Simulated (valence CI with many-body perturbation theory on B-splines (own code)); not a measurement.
# E1 line list for Db39+

Computed by configuration interaction combined with many-body perturbation theory (CI+MBPT): six valence electrons over a frozen Dirac-Fock core [Kr] 4d10 4f14, a basis of 9 s, 9 p, 8 d, 6 f, 3 g, 1 h functions for each j, with the one-electron correlation potential Σ1 (screened to all orders), the two-electron term Σ2, the three-electron term Σ3, Breit, model QED; selected single and double excitations, second order for the rest, scaled by the run's own slope (own B-spline code, finite nucleus).

No measured spectrum was set against this ion. As an estimate, large intervals hold to a few tenths of a per cent, small ones and those within an open d or f shell to about a per cent. Among the levels kept, up to 340 cm⁻¹ of a level comes from second order outside the variational space, and about a tenth of that is noise between levels of different J, which matters for small intervals. The list stops below the first excitations out of the core. The start configuration was taken from a lighter ion of the sequence.

Lines 1 to 34 of 34 in falling wavelength, among levels below 2385100 cm⁻¹, chosen from the strongest by gf and those to the six lowest levels. Wavelengths and rates use the calculated energies. Electric multipoles are in the length gauge with retardation, E1 and E2 with the static RPA response of the core. Weak lines are less certain than strong ones. Lines between different terms over intervals too small for the method are left out, as are lines whose strength nearly cancels. The highest levels of a list are the least certain.

Levels are named by their leading jj configuration (3d3/2^4 stands for four electrons in 3d with j = 3/2), which in mixed levels can hold well under half, so a name can repeat and another be missing.

```
λ vac (nm)                           Upper                           Lower   A (s⁻¹)  S (a.u.) with core polarisation  S without
     171.0  (5s^2 5p1/2^2 5p3/2 5d5/2) J=2        (5s^2 5p1/2 5p3/2^3) J=2  2.72e+04                         3.36e-04   4.01e-04
     117.9  (5s^2 5p1/2^2 5p3/2 5d5/2) J=2        (5s^2 5p1/2 5p3/2^3) J=1  4.40e+04                         1.78e-04   2.14e-04
     81.78  (5s^2 5p1/2^2 5p3/2 5d5/2) J=3        (5s^2 5p1/2 5p3/2^3) J=2  5.02e+03                         9.48e-06   1.13e-05
     79.27      (5s^2 5p1/2^2 5d3/2^2) J=2        (5s 5p1/2^2 5p3/2^3) J=1  2.49e+03                         3.06e-06   3.32e-06
     68.79  (5s^2 5p1/2^2 5p3/2 5d5/2) J=1        (5s^2 5p1/2 5p3/2^3) J=2  2.72e+05                         1.31e-04   1.56e-04
     60.91        (5s^2 5p1/2 5p3/2^3) J=1  (5s^2 5p1/2^2 5p3/2 5d3/2) J=1  2.57e+04                         8.61e-06   1.17e-05
     58.70        (5s^2 5p1/2 5p3/2^3) J=1  (5s^2 5p1/2^2 5p3/2 5d3/2) J=0  1.16e+05                         3.46e-05   3.92e-05
     58.24  (5s^2 5p1/2^2 5p3/2 5d5/2) J=1        (5s^2 5p1/2 5p3/2^3) J=1  1.80e+02                         5.26e-08   2.84e-08
     53.46        (5s^2 5p1/2 5p3/2^3) J=1  (5s^2 5p1/2^2 5p3/2 5d3/2) J=2  1.17e+05                         2.65e-05   3.09e-05
     53.16        (5s^2 5p1/2 5p3/2^3) J=2  (5s^2 5p1/2^2 5p3/2 5d3/2) J=3  1.23e+05                         4.55e-05   5.01e-05
     52.50        (5s^2 5p1/2 5p3/2^3) J=2  (5s^2 5p1/2^2 5p3/2 5d3/2) J=1  7.52e+05                         2.69e-04   3.21e-04
     49.11      (5s^2 5p1/2^2 5d3/2^2) J=2        (5s 5p1/2^2 5p3/2^3) J=2  7.59e+03                         2.22e-06   2.68e-06
     46.86        (5s^2 5p1/2 5p3/2^3) J=2  (5s^2 5p1/2^2 5p3/2 5d3/2) J=2  2.11e+05                         5.36e-05   6.62e-05
     13.00        (5s 5p1/2^2 5p3/2^3) J=2        (5s^2 5p1/2 5p3/2^3) J=2  1.46e+10                         7.91e-02   9.28e-02
     12.57        (5s 5p1/2^2 5p3/2^3) J=2        (5s^2 5p1/2 5p3/2^3) J=1  1.79e+10                         8.79e-02   1.03e-01
     12.09      (5s^2 5p1/2^2 5d3/2^2) J=2  (5s^2 5p1/2^2 5p3/2 5d5/2) J=1  1.94e+08                         8.47e-04   9.31e-04
     11.81        (5s 5p1/2^2 5p3/2^3) J=1        (5s^2 5p1/2 5p3/2^3) J=2  4.58e+10                         1.12e-01   1.30e-01
     11.76      (5s^2 5p1/2^2 5d3/2^2) J=2  (5s^2 5p1/2^2 5p3/2 5d5/2) J=3  1.83e+08                         7.32e-04   8.31e-04
     11.46        (5s 5p1/2^2 5p3/2^3) J=1        (5s^2 5p1/2 5p3/2^3) J=1  8.96e+09                         1.99e-02   2.33e-02
     10.94      (5s^2 5p1/2^2 5d3/2^2) J=2  (5s^2 5p1/2^2 5p3/2 5d5/2) J=2  3.61e+07                         1.17e-04   1.36e-04
     8.824  (5s^2 5p1/2^2 5p3/2 5d3/2) J=1      (5s^2 5p1/2^2 5p3/2^2) J=0  1.58e+10                         1.61e-02   1.80e-02
     8.614      (5s^2 5p1/2^2 5d3/2^2) J=2  (5s^2 5p1/2^2 5p3/2 5d3/2) J=3  2.08e+10                         3.28e-02   3.70e-02
     8.597      (5s^2 5p1/2^2 5d3/2^2) J=2  (5s^2 5p1/2^2 5p3/2 5d3/2) J=1  2.74e+10                         4.30e-02   4.83e-02
     8.571  (5s^2 5p1/2^2 5p3/2 5d3/2) J=2      (5s^2 5p1/2^2 5p3/2^2) J=2  2.50e+10                         3.89e-02   4.38e-02
     8.431      (5s^2 5p1/2^2 5d3/2^2) J=2  (5s^2 5p1/2^2 5p3/2 5d3/2) J=2  2.71e+10                         4.01e-02   4.51e-02
     8.406  (5s^2 5p1/2^2 5p3/2 5d3/2) J=1      (5s^2 5p1/2^2 5p3/2^2) J=2  4.69e+10                         4.13e-02   4.63e-02
     8.390  (5s^2 5p1/2^2 5p3/2 5d3/2) J=3      (5s^2 5p1/2^2 5p3/2^2) J=2  3.68e+09                         7.51e-03   8.51e-03
     6.951  (5s^2 5p1/2^2 5p3/2 5d5/2) J=2      (5s^2 5p1/2^2 5p3/2^2) J=2  3.31e+11                         2.74e-01   3.07e-01
     6.807  (5s^2 5p1/2^2 5p3/2 5d5/2) J=1      (5s^2 5p1/2^2 5p3/2^2) J=0  5.50e+11                         2.57e-01   2.88e-01
     6.656  (5s^2 5p1/2^2 5p3/2 5d5/2) J=3      (5s^2 5p1/2^2 5p3/2^2) J=2  1.02e+12                         1.04e+00   1.16e+00
     6.555  (5s^2 5p1/2^2 5p3/2 5d5/2) J=1      (5s^2 5p1/2^2 5p3/2^2) J=2  6.88e+10                         2.87e-02   3.24e-02
     4.653        (5s 5p1/2^2 5p3/2^3) J=2      (5s^2 5p1/2^2 5p3/2^2) J=2  1.05e+12                         2.61e-01   2.98e-01
     4.608        (5s 5p1/2^2 5p3/2^3) J=1      (5s^2 5p1/2^2 5p3/2^2) J=0  6.84e+11                         9.91e-02   1.13e-01
     4.491        (5s 5p1/2^2 5p3/2^3) J=1      (5s^2 5p1/2^2 5p3/2^2) J=2  1.43e+12                         1.92e-01   2.20e-01
```

Run time: the run behind this took 7.1 min of wall time on one thread of Intel Xeon at 2.3 GHz. The host was shared with other jobs, which can slow a run.
